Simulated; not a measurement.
Results of a calculation; reference values are marked as such.
Species: the niobium ion Nb2+. Configuration: [Kr] 4d3 (the NIST ground configuration). Code: a radial shooting solver on a logarithmic mesh with Libxc functionals. Model: scalar-relativistic Kohn-Sham, r2SCAN, spin-polarised, spherical densities, finite nucleus; open shells are filled with parallel spins first (spin-orbit coupling, left out, can overturn this in heavy ions); meta-GGA in the generalised Kohn-Sham scheme; Fermi nuclear charge, rms radius 4.324 fm.

Local quantities along the radius. ELF = 1/(1 + alpha^2) is the electron localisation function; alpha = (tau - tau_W)/tau_unif compares the Pauli kinetic energy density with that of the uniform gas (summed over spins); 4 pi r^2 rho is in e/bohr. tau is taken from the large components.

r (bohr),ELF,alpha,4 pi r^2 rho
0.001601,1.000,0.02126,1.783
0.002102,1.000,0.02167,2.876
0.002759,0.999,0.02270,4.579
0.003621,0.999,0.02454,7.169
0.004753,0.999,0.02756,10.98
0.006239,0.999,0.03244,16.33
0.008189,0.998,0.04048,23.40
0.01075,0.997,0.05437,31.91
0.01411,0.994,0.08013,40.85
0.01852,0.983,0.1324,48.24
0.02431,0.942,0.2492,51.69
0.0319,0.785,0.5239,49.98
0.04188,0.464,1.074,45.36
0.05497,0.305,1.510,43.87
0.07215,0.445,1.118,50.44
0.09395,0.696,0.6602,60.69
0.1233,0.771,0.5450,62.72
0.1619,0.568,0.8717,50.80
0.2125,0.280,1.604,39.38
0.2789,0.469,1.063,42.86
0.366,0.751,0.5751,47.93
0.4805,0.740,0.5923,36.08
0.6306,0.360,1.334,17.80
0.8278,0.222,1.875,10.51
1.087,0.700,0.6545,10.37
1.426,0.766,0.5520,7.824
1.872,0.538,0.9258,3.736
2.457,0.222,1.873,1.241
3.225,0.063,3.846,0.3134
4.233,0.010,9.924,0.05288
5.557,0.001,42.20,0.004437

On this mesh the ELF has minima near r = 0.055, 0.21, 0.72 bohr, which separate the shells, and maxima near 0.12 (0.77), 0.42 (0.78), 1.2 (0.78).

Time and hardware: the run behind this took 0.16 s (wall time) on one thread of Arm Neoverse V2. The host was shared with other jobs, which can slow a run.
